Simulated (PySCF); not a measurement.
# One molecule, a ladder of functionals, a line

Molecule: CF3C(O)NHCH3 (SMILES CNC(=O)C(F)(F)F).

Mapped SMILES: `[CH3:1][NH:2][C:3](=[O:4])[C:5]([F:6])([F:7])[F:8]`. Each H is labelled by its parent atom.

GIAO shieldings (ppm, equivalent atoms averaged) in PySCF 2.14.0 with density-fitted response routines on the PBE0-D3(BJ)/def2-SVP geometry, basis pcSseg-1, gas phase, non-relativistic:

| functional | exact exchange (%) | σ(C5) | σ(C1) | σ(N2) | σ(F6/F7/F8) |
| --- | --- | --- | --- | --- | --- |
| BP86 | 0 | 54.2 | 154.5 | 139.7 | 253.3 |
| PBE | 0 | 54.7 | 155.2 | 140.0 | 252.9 |
| B3LYP | 20 | 56.6 | 154.2 | 141.9 | 265.0 |
| mPW1PW91 | 25 | 63.1 | 158.5 | 146.4 | 269.0 |
| HF | 100 | 86.5 | 167.1 | 167.7 | 306.2 |

Question: Fit each shielding as a line in the percentage of exact exchange.

Answer: σ(C5) = 53.6 + 0.33 x (rms 1.8 ppm); σ(C1) = 154.2 + 0.13 x (rms 1.3 ppm); σ(N2) = 138.9 + 0.28 x (rms 1.4 ppm); σ(F6/F7/F8) = 254.0 + 0.53 x (rms 1.0 ppm). The functionals also differ in their semilocal parts, which the line can't hold; Hartree–Fock has no correlation at all.

Question: What does the line predict for PBE0 (25 %), and what does the run give?

Answer: σ(C5): 61.9 predicted, 63.9 computed; σ(C1): 157.4 predicted, 159.6 computed; σ(N2): 145.9 predicted, 147.5 computed; σ(F6/F7/F8): 267.2 predicted, 268.8 computed ppm.

Wall times with 12 atoms in the input: HF/pcSseg-1 NMR shielding, 10 s; B3LYP/pcSseg-1 NMR shielding, 12 s; mPW1PW91/pcSseg-1 NMR shielding, 12 s; PBE0/pcSseg-1 NMR shielding, 17 s; BP86/pcSseg-1 NMR shielding, 20 s; PBE/pcSseg-1 NMR shielding, 20 s. They ran on one thread (processor not recorded). This isn't a like-for-like benchmark.
